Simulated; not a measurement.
Reactions of BClH2 (`BCl`).

Program: an electronic-structure code. Geometries: PBE0-D4/def2-TZVP. ΔE: electronic, gas phase. CCSD(T)/CBS adds triple-zeta CCSD(T) − MP2 to the extrapolated MP2 energy (def2 sets, frozen cores). This one scheme is used for every species. Double bonds are as drawn, so ΔE can hold a change between cis and trans. DFT in def2-TZVPP. For As, Ga outer-core shells are correlated without core-valence functions, which leaves a few kJ/mol of doubt a bond. Scalar relativity is left out up to krypton. One conformer a species, not always the lowest. Close contacts that the SMILES don't draw, and that count in the energies: S···B 2.10 Å in `B[Si](C)(F)S`.

```
                                                   reaction  B2PLYP (kcal/mol)  HF/CBS(def2) (kcal/mol)  MP2/CBS(def2) (kcal/mol)  CCSD(T)/CBS(def2) (kcal/mol)
                        `BCl` + `C/C=N/C` → `BN=CC` + `CCl`               -4.1                     -0.4                      -2.4                          -2.9
                `BCl` + `C[SiH](F)S` → `B[Si](C)(F)S` + HCl               28.6                     41.9                      27.1                          27.0
            `BCl` + `[SiH3]C[AsH2]` → `B[AsH]C[SiH3]` + HCl               18.5                     21.0                      16.5                          16.4
`BCl` + `[CH3][AlH][CH2]CCl` → `ClBCCl` + `[CH3][AlH][CH3]`              -11.1                     -9.3                     -10.7                         -10.6
                `BCl` + `CC(C)=CCl` → `B/C(C)=C/Cl` + `CCl`               23.9                     24.6                      24.9                          24.5
                   `BCl` + `CB[SiH2]S` → `BS[SiH2]BC` + HCl                1.4                      5.1                       0.1                           0.4
                             `BCl` + `COCN` → `BNCOC` + HCl              -11.8                    -10.5                     -11.6                         -11.9
         `BCl` + `N#[C][GaH][OH]` → `N#CBCl` + `[OH][GaH2]`                0.7                      3.5                       1.9                           1.9
  `BCl` + `CN([SiH3])[SiH2]F` → `BN(C)[SiH2]F` + `[SiH3]Cl`              -20.3                    -20.0                     -20.0                         -19.9
         `BCl` + `C=C[Si](N)(N)O` → `C=CBCl` + `N[SiH](N)O`               -7.1                     -7.3                      -6.2                          -5.8
```

Largest T1 diagnostic: 0.015, for `N#[C][GaH][OH]`.

Wall-clock times of runs on species here (2 to 14 atoms): PBE0-D4/def2-TZVPP single point (27 runs), 0.2 to 6.5 s each on 2 to 4 threads, plus one NVIDIA H100 GPU for one of the runs; PBE0-D4/def2-TZVP relaxation (27 runs), 0.65 s to 2.7 min each on 2 to 4 threads, plus one NVIDIA H100 GPU for one of the runs; CCSD(T)/def2-TZVPP single point (27 runs), 0.25 s to 6 min each on 2 to 4 threads, plus one NVIDIA H100 GPU for 2 of the runs; PBE0-D4/def2-TZVP vibrational analysis (16 runs), 1.5 s to 3.5 min each on 2 threads. They ran on various AMD EPYC, Arm Neoverse and Intel Xeon processors (where recorded). Some hosts and some GPUs were shared, and the program was a development build.
